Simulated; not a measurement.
Reactions of `NCF`.

Computed with an electronic-structure code on PBE0-D4/def2-TZVP structures; ΔE is electronic, products minus reactants. CBS: MP2 limit from def2 TZ/QZ plus the TZ coupled-cluster correction, frozen cores. This one scheme is used for every species. One conformer a species, not always the lowest.

Order these by ΔE at CCSD(T)/CBS, lowest first. (An estimate is asked.)
A. `NCF` + `NBO` → `NBOCN` + H–F
B. `NCF` + `OC[SiH2]F` → `OC[SiH](F)CF` + NH₃
C. `NCF` + `N[SiH2]F` → `NC[SiH](N)F` + H–F

C (-43.8 kJ/mol), B (-16.7 kJ/mol), A (+20.6 kJ/mol).

Largest T1 diagnostic: 0.012, for `NBO`.

Wall times of runs on species here: PBE0-D4/def2-TZVP vibrational analysis (9 runs), 1.2 s to 4.3 min each. They ran on 2 to 4 threads of various AMD EPYC, Arm Neoverse and Intel Xeon processors (where recorded). Some shared hosts; development build.
